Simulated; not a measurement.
All-electron atom: No3+ in [Rn] 5f13. Method: Dirac Kohn-Sham, PBE, spin-unpolarised, spherical densities, finite nucleus; open shells fill j = l - 1/2 first; Fermi nuclear charge, rms radius 5.9 fm (estimated from 0.836 A^(1/3) + 0.57 fm); computed with a radial shooting solver on a logarithmic mesh with Libxc functionals.

Spin-orbit splittings of the eigenvalues, e(l+1/2) - e(l-1/2), with zeta = 2 splitting/(2l+1) and mean radii in bohr:

shell  occ.  splitting (eV)  zeta (eV)  <r> j=l-1/2  <r> j=l+1/2
2p        6            6486       4324      0.03804      0.04974
3p        6            1534       1023       0.1169       0.1377
3d       10           290.0      116.0       0.1180       0.1240
4p        6           420.2      280.1       0.2666       0.3060
4d       10           73.70      29.48       0.2991       0.3103
4f       14           20.72      5.919       0.2921       0.2974
5p        6           110.7      73.78       0.5611       0.6434
5d       10           16.27      6.509       0.6997       0.7275
5f       13           2.463     0.7038       0.9939        1.026
6p        6           17.66      11.77        1.321        1.579

The calculation behind this took 0.15 s of wall time on one thread (processor not recorded).
